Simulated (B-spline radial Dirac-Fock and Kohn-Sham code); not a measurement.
**Cm⁵⁰⁺: M4-N45N45 lines in intermediate coupling**

System: the Cm⁵⁰⁺ ion, 1s2 2s2 2p6 3s2 3p6 3d10 4s2 4p6 4d10.

Calculated with a radial finite-basis atomic code, using Dirac-Fock (average of configuration) total-energy differences with a finite nucleus, the Breit interaction including its frequency dependence, and self-energy and vacuum-polarisation corrections. The two-hole levels come from diagonalising the Coulomb interaction among the jj configurations; intensities are independent-particle Coulomb rates. Kinetic energies are from the vacuum level. Correlation and solid-state effects are left out.

```
kinetic energy (eV)  J  leading jj holes (weight)  leading LS term (weight)  intensity (%)
              472.9  0                N4N4 (1.00)                ³P0 (0.53)            8.4
              486.9  2                N4N4 (1.00)                ³F2 (0.63)           25.3
              549.9  4                N4N5 (1.00)                ¹G4 (0.84)           28.9
              550.8  1                N4N5 (1.00)                ³P1 (1.00)            9.0
              553.2  2                N4N5 (1.00)                ³P2 (0.51)           13.4
              558.8  3                N4N5 (1.00)                ³F3 (1.00)           14.4
              609.2  0                N5N5 (1.00)                ¹S0 (0.53)            0.1
              621.1  2                N5N5 (1.00)                ¹D2 (0.49)            0.4
              626.1  4                N5N5 (1.00)                ³F4 (0.84)            0.1
```

The strongest line, by its leading LS label ¹G4, lies at 549.9 eV. The mean weight of the leading component is 1.00 in jj and 0.71 in LS coupling, so jj labels describe these levels better.
